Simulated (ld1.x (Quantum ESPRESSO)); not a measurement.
Building the PAW potential for phosphorus (P) (LDA (PZ), non-relativistic).

| Property | Result |
| --- | --- |
| Element | P |
| Generator | ld1.x (Quantum ESPRESSO) 7.5 |
| Type | PAW |
| Functional | LDA (PZ) |
| Relativity | non-relativistic |
| Frozen core | [Ne] |
| Valence charge | 5 |
| Reference configuration | 3s2 3p2 (charge +1) |
| Partial waves | 3s (bound): rcut 1.15, rcutus 1.55 bohr; 3s channel at -1.2 Ry: rcut 1.15, rcutus 1.55 bohr; 3p (bound): rcut 1.45, rcutus 1.90 bohr; 3p channel at -0.4 Ry: rcut 1.45, rcutus 1.90 bohr |
| Local potential | all-electron potential smoothed inside 1.15 bohr (lloc = -1) |
| Core correction | Bessel-smoothed model core, default radius (core density twice the valence density) |
| Augmentation charge | BESSEL, radius 1.05 bohr |

**Question.** Does this generation succeed?

**Answer.** No. ld1.x (Quantum ESPRESSO) 7.5 stopped with "new_paw_hamiltonian: negative rho": the spherical valence density built from the smooth waves and the augmentation charge turned negative at some radius.

Time and hardware: the run behind this lasted 0.11 s of wall time on one thread (processor not recorded).
